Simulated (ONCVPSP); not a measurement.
## Configuration tests for Cr (Z = 24) (ONCV)

* Element: Cr (Z = 24)
* Generator: ONCVPSP 4.0.1
* Type: optimised norm-conserving Vanderbilt (ONCV)
* Functional: PBE
* Relativity: scalar-relativistic
* Frozen core: [Ne]
* Valence charge: 14
* Reference configuration: 3s2 3p6 3d5 4s1
* Partial waves: 3s+4s: rc 1.65 bohr, ncon 3, nbas 7, qcut 7 1/bohr, 2 projectors; 3p: rc 0.95 bohr, ncon 4, nbas 9, qcut 7.7 1/bohr, 3 projectors, debl 3.9 Ha; 3d: rc 1.35 bohr, ncon 5, nbas 10, qcut 10.3 1/bohr, 3 projectors, debl 1.9 Ha
* Local potential: polynomial inside 0.75 bohr (lpopt 5, dvloc0 4 Ha)
* Core correction: none

Energies are relative to the spin-unpolarised reference configuration 3s2 3p6 3d5 4s1; without spin polarisation the order of configurations can differ from experiment. Not all tests gave a result: 1 of 4 tests not solved or not reliable.

| valence configuration | charge | ΔE all-electron (eV) | error AE − PS (meV) |
| --- | --- | --- | --- |
| 3s2 3p6 3d5 4s0 | +1 | 6.902 | +1.2 |
| 3s2 3p6 3d4 4s0 | +2 | 22.954 | 0.0 |
| 3s2 3p6 3d4 4s1 4p1 | 0 | 3.507 | +4.8 |

Run time: the ONCVPSP run behind this took 7.5 s on one thread (processor not recorded).
